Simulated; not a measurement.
Rh V, 41 electrons, occupied as [Ar] 3d10 4s2 4p5.5 4d5 5p0.5 (fractional occupations, a model configuration).

Method: scalar-relativistic Kohn-Sham, PBE, spin-polarised, spherical densities, finite nucleus; open shells are filled with parallel spins first (spin-orbit coupling, left out, can overturn this in heavy ions); Fermi nuclear charge, rms radius 4.4945 fm; computed with a radial shooting solver on a logarithmic mesh with Libxc functionals.

Energy parts (eV):
total: -130045.736
kinetic: 134686.719
electron-nucleus: -311541.511
Hartree: 50531.511
exchange-correlation: -3722.455

Orbitals (lengths in bohr, moments of r in powers of bohr; <r^-3> diverges for s and p1/2; r(90%) holds 90 % of the orbital's charge):
\begin{tabular}{lrrrrrr}
orbital & occ. & eigenvalue (eV) & <r^2> & <r^-3> & <r> & r(90%) \\ \hline
1s up & 1 & -23097.63 & 0.001438 & - & 0.03263 & 0.0585 \\
1s down & 1 & -23097.51 & 0.001438 & - & 0.03263 & 0.0585 \\
2s up & 1 & -3400.140 & 0.02374 & - & 0.1419 & 0.219 \\
2s down & 1 & -3399.060 & 0.02374 & - & 0.1419 & 0.219 \\
2p up & 3 & -3053.421 & 0.01869 & 3244 & 0.1237 & 0.201 \\
2p down & 3 & -3052.543 & 0.01869 & 3245 & 0.1237 & 0.201 \\
3s up & 1 & -656.1531 & 0.1746 & - & 0.3906 & 0.576 \\
3s down & 1 & -655.5159 & 0.1744 & - & 0.3905 & 0.575 \\
3p up & 3 & -542.2218 & 0.1771 & 565.5 & 0.3904 & 0.588 \\
3p down & 3 & -541.4917 & 0.1769 & 565.1 & 0.3902 & 0.588 \\
3d up & 5 & -360.2030 & 0.1638 & 76.65 & 0.3701 & 0.588 \\
3d down & 5 & -359.1329 & 0.1634 & 76.63 & 0.3699 & 0.587 \\
4s up & 1 & -141.0188 & 1.048 & - & 0.9634 & 1.39 \\
4s down & 1 & -135.7771 & 1.040 & - & 0.9595 & 1.39 \\
4p up & 3 & -108.0842 & 1.242 & 94.62 & 1.045 & 1.53 \\
4p down & 2.5 & -102.6602 & 1.240 & 96.10 & 1.043 & 1.53 \\
4d up & 5 & -59.7755 & 1.892 & 8.939 & 1.276 & 1.94 \\
4d down & 0 & -54.4213 & 1.946 & 8.875 & 1.291 & 1.98 \\
5p up & 0.5 & -34.6481 & 7.266 & 17.06 & 2.548 & 3.64 \\
\end{tabular}

The highest occupied level is 5p up at -34.648 eV. The configuration is held as typed, so some empty levels lie below it. Spin moment in Bohr magnetons: 6.

The run behind this took 0.2 s (wall time) on one thread (processor not recorded).
